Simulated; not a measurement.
Two members of one family (Series GaMe2X), computed with an electronic-structure code in the gas phase. The two geometries come from different levels. Binding counts from free atoms in the multiplicity of their measured ground term, without zero-point energy. A dash marks a value that wasn't run or was left out as unsound. The structures are stationary points that may keep the symmetry of their start. Remarks come from the PBE and PBE0 runs and from stability tests at other levels; not every state was tested. HOMO above LUMO (over both spins in singlets and doublets, within one spin in higher multiplets; at PBE or PBE0), or a gap under 0.15 eV within one spin, warns that the state may not be the lowest or that an electron is smeared out.

First: GaMe2F (singlet, charge 0, B3LYP-D4/def2-SVP geometry).

Cartesian coordinates in Å:
```
Ga 0.480 -0.168 0.164
C 0.211 -0.360 -1.777
H 0.123 0.633 -2.249
H -0.715 -0.915 -1.994
H 1.064 -0.890 -2.225
C -0.642 0.511 1.630
H -1.498 -0.164 1.795
H -1.046 1.509 1.393
H -0.056 0.569 2.557
F 2.078 -0.726 0.707
```

| level | HOMO (eV) | LUMO (eV) | gap (eV) | vertical IE (eV) | vertical triplet (eV) | binding per atom (eV) |
| --- | --- | --- | --- | --- | --- | --- |
| PBE-D4/def2-TZVP | -6.69 | -1.42 | 5.28 | 9.78 | 5.15 | 3.75 |
| r2SCAN-D4/def2-TZVP | -6.97 | -1.13 | 5.84 | 9.88 | 5.23 | 3.72 |
| PBE0-D4/def2-SVP | -7.92 | -0.51 | 7.42 | – | – | 3.73 |
| PBE0-D4/def2-TZVP | -7.99 | -0.61 | 7.39 | 10.08 | 5.50 | 3.70 |
| r2SCAN0-D4/def2-TZVP | -8.18 | -0.44 | 7.73 | – | – | 3.68 |

Second: GaMe2H (singlet, charge 0, PBE-D4/def2-SVP geometry).

```csv
atom,x (Å),y (Å),z (Å)
Ga1,-0.379,0.609,-0.299
C2,-0.127,0.447,1.663
H3,0.956,0.488,1.906
H4,-0.493,-0.539,2.018
H5,-0.643,1.243,2.235
C6,0.352,-0.800,-1.488
H7,-0.185,-1.756,-1.304
H8,1.421,-0.990,-1.256
H9,0.258,-0.554,-2.564
H10,-1.160,1.853,-0.911
```

Estimate the same table for the second.


| level | HOMO (eV) | LUMO (eV) | gap (eV) | vertical IE (eV) | vertical triplet (eV) | binding per atom (eV) |
| --- | --- | --- | --- | --- | --- | --- |
| PBE-D4/def2-TZVP | -6.45 | -1.80 | 4.65 | – | – | 3.49 |
| r2SCAN-D4/def2-TZVP | -6.70 | -1.50 | 5.19 | 9.60 | 4.66 | 3.48 |
| PBE0-D4/def2-SVP | -7.63 | -0.94 | 6.69 | – | – | 3.49 |
| PBE0-D4/def2-TZVP | -7.66 | -0.99 | 6.67 | 9.73 | 4.90 | 3.47 |
| r2SCAN0-D4/def2-TZVP | -7.83 | -0.82 | 7.01 | – | – | 3.46 |

Remarks: gap within one spin near zero at PBE or PBE0 (+1 doublet), HOMO above LUMO (+1 doublet), gap within one spin near zero at PBE or PBE0 (triplet), HOMO above LUMO (triplet).

Wall time of the runs with 10 atoms in the input: PBE0-D4/def2-SVP single point (2 runs), 0.8 to 1.2 s each; PBE-D4/def2-TZVP single point (4 runs), 0.85 to 2.8 s each; r2SCAN0-D4/def2-TZVP single point (2 runs), 2.1 to 3.7 s each; PBE-D4/def2-SVP relaxation, 3.6 s; PBE0-D4/def2-TZVP single point (6 runs), 1.6 to 5.5 s each; r2SCAN-D4/def2-TZVP single point (6 runs), 2 to 9.5 s each; B3LYP-D4/def2-SVP relaxation, 9.5 s. They ran on 4 threads of Arm Neoverse V1 or Arm Neoverse V2. Launch command: `dft run in.yaml --threads 4 --pin off --events-out ev --progress --plain --max-ram 3916MiB`. The times give a sense of scale, and aren't a controlled comparison. The hosts were shared, and the program was a development build.
